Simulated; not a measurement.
Cost and result for the atomization energy of `OC[NH][GeH3]` (11 atoms, 10 bonds).

Cartesian coordinates in Å:
```
O -1.6484 -0.1263 0.6144
C -0.6697 0.8961 0.4421
N 0.2005 0.5881 -0.6338
Ge 1.2187 -0.9509 -0.5052
H -2.1701 0.0716 1.3978
H -1.1640 1.8570 0.2450
H -0.0751 0.9958 1.3602
H -0.2614 0.6928 -1.5269
H 1.8347 -0.9183 0.9019
H 2.3037 -0.8465 -1.5895
H 0.4310 -2.2595 -0.7060
```

Total charge 0; spin multiplicity 1. Correlated methods include outer-core shells of Ge, which these sets cover unevenly. Scalar relativity is left out up to krypton. All single points use the PBE0-D4/def2-TZVP geometry. It is one conformer, not always the lowest. Program: an electronic-structure code. All runs use 4 threads of an Arm Neoverse V1 on a shared host. Times are those of one run each, without the atoms' runs, and a repeat can differ threefold. Electronic energies, without spin–orbit coupling; frozen cores. CCSD(T)/CBS adds CCSD(T) − MP2 in def2-TZVPP to the MP2 limit, and its time is that of the two runs behind it. T1 = 0.011. With those shells the extrapolation isn't a true limit. B3LYP takes the VWN-RPA correlation (the form of Gaussian; ORCA's B3LYP/G).

CCSD(T)/CBS is a level of theory with its own doubt, some kJ/mol a heavy atom from the limit and from the frozen cores, so smaller differences don't rank the functionals.

| level | functions | wall time |
| --- | --- | --- |
| PBE-D4/def2-TZVPP (with forces) | 239 | 2.5 s |
| PBE0-D4/def2-TZVPP | 239 | 3 s |
| B3LYP-D4/def2-TZVPP (with forces) | 239 | 4.7 s |
| r2SCAN-D4/def2-TZVPP (with forces) | 239 | 5 s |
| B2PLYP/def2-TZVPP | 239 | 5.5 s |
| ωB97X-V/def2-TZVPP | 239 | 7.5 s |
| ωB97M-V/def2-TZVPP (with forces) | 239 | 12 s |
| MP2/def2-QZVPP | 470 | 33 s |
| CCSD(T)/def2-TZVPP | 239 | 3.1 min |
| CCSD(T)/CBS(def2) | – | 3.6 min |

(1) What atomization energy does each give, and how far from CCSD(T)/CBS? (Estimate.)

Answers

(1) The program gave:
```tsv
level	atomization (kcal/mol)	difference from CCSD(T)/CBS	per bond
PBE-D4/def2-TZVPP (with forces)	881.2	9.6	1.0
PBE0-D4/def2-TZVPP	863.9	-7.7	-0.8
B3LYP-D4/def2-TZVPP (with forces)	867.8	-3.8	-0.4
r2SCAN-D4/def2-TZVPP (with forces)	866.4	-5.2	-0.5
B2PLYP/def2-TZVPP	858.3	-13.3	-1.3
ωB97X-V/def2-TZVPP	873.4	1.8	0.2
ωB97M-V/def2-TZVPP (with forces)	868.9	-2.7	-0.3
MP2/def2-QZVPP	868.6	-3.0	-0.3
CCSD(T)/def2-TZVPP	848.9	-22.7	-2.3
CCSD(T)/CBS(def2)	871.6	0.0	0.0
```

In def2-TZVPP, CCSD(T) changes the Hartree–Fock value by +250.0 kcal/mol (the triples alone add +12.8 kcal/mol) and MP2 changes it by +256.3 kcal/mol; breaking electron pairs costs correlation energy, which Hartree–Fock lacks. The D4 term adds +7.3 kcal/mol with B3LYP and +3.8 kcal/mol with PBE0; it sums over pairs of atoms, weighted by their polarisabilities, and B3LYP, whose exchange is more repulsive, gets the larger term. From PBE to PBE0 (25 % exact exchange), in def2-TZVPP and without D4, the atomization energy moves by −16.6 kcal/mol: exact exchange takes away binding that semilocal exchange gives to molecules.

For some Ge, Se and Sn compounds the MP2-based and the directly extrapolated limit differ by 10 to 25 kJ/mol.
